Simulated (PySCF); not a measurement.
Saddle point of C2H8BF, singlet (C₂H₇B ([BH2][CH2][CH3]) + HF → BH₂F ([BH2][F]) + C₂H₆ (CC); bonds formed: B1–F7, C2–H6; bonds broken: B1–C2, H6–F7), PBE0-D4/def2-TZVP structure:

B1  (-0.002, 0.508, 1.303)
C2  (0.165, -0.587, 0.008)
C3  (-0.464, -0.244, -1.337)
H4  (-1.028, 1.112, 1.216)
H5  (0.353, 0.047, 2.345)
H6  (1.000, 0.548, 0.260)
F7  (1.220, 1.512, 0.809)
H8  (1.104, -1.146, -0.111)
H9  (-0.462, -1.296, 0.563)
H10  (-1.427, 0.248, -1.195)
H11  (0.166, 0.435, -1.917)
H12  (-0.624, -1.138, -1.944)
(Å)

Energies are electronic, without zero-point energy. Barriers and step energies count from the start structure reached by relaxing down the imaginary mode; all methods use the PBE0-D4 structures, on which another method's saddle can fall below an end. PySCF 2.14 with density fitting (its default auxiliary sets; JK sets also for MP2 and CCSD(T)); basis: def2-TZVPP, with def2-QZVPP for the basis limit; cores frozen in the correlated methods. B3LYP uses VWN-RPA correlation. Extrapolation: Hartree–Fock as exp(−7.88 √X), correlation as X^−2.97.

```json
{"method": "SPW92", "barrier (kJ/mol)": "?", "step energy (kJ/mol)": "-124.3"}
{"method": "PBE-D4", "barrier (kJ/mol)": "42.4", "step energy (kJ/mol)": "-134.8"}
{"method": "r2SCAN-D4", "barrier (kJ/mol)": "55.3", "step energy (kJ/mol)": "-139.3"}
{"method": "PBE0-D4", "barrier (kJ/mol)": "58.4", "step energy (kJ/mol)": "-136.1"}
{"method": "B3LYP-D4", "barrier (kJ/mol)": "?", "step energy (kJ/mol)": "-147.0"}
{"method": "BHLYP-D4", "barrier (kJ/mol)": "94.6", "step energy (kJ/mol)": "-149.9"}
{"method": "wB97M-V", "barrier (kJ/mol)": "?", "step energy (kJ/mol)": "-139.2"}
{"method": "HF", "barrier (kJ/mol)": "145.6", "step energy (kJ/mol)": "-165.8"}
{"method": "MP2", "barrier (kJ/mol)": "71.3", "step energy (kJ/mol)": "-139.5"}
{"method": "CCSD", "barrier (kJ/mol)": "90.7", "step energy (kJ/mol)": "-143.7"}
{"method": "CCSD(T)", "barrier (kJ/mol)": "79.6", "step energy (kJ/mol)": "-141.3"}
```

Q: Fill in the withheld barriers. (An estimate is asked for; the value comes from the calculation.)

A: By the calculation: B3LYP-D4 74.9; wB97M-V 71.3; SPW92 8.7 kJ/mol. Each is the energy of the saddle less that of the start structure, by the same method.

For comparison, the barrier by CCSD(T) at an estimated basis limit (MP2 extrapolated from triple and quadruple zeta, plus CCSD(T) − MP2 in triple zeta) is 79.1 kJ/mol.

The T1 diagnostic stays at or below 0.011. The start structure is not quite a true minimum (one mode of 79i cm⁻¹).

Labels in which every atom is bracketed show which atoms are joined, not bond orders.

For scale, one of the runs: CCSD(T)/def2-TZVPP, 236 basis functions, launched by `OMP_NUM_THREADS=4 python run.py`. Time: 19 min of wall clock on 4 CPU threads of an Intel Xeon; the host was shared. Peak host memory: 4.6 GiB.
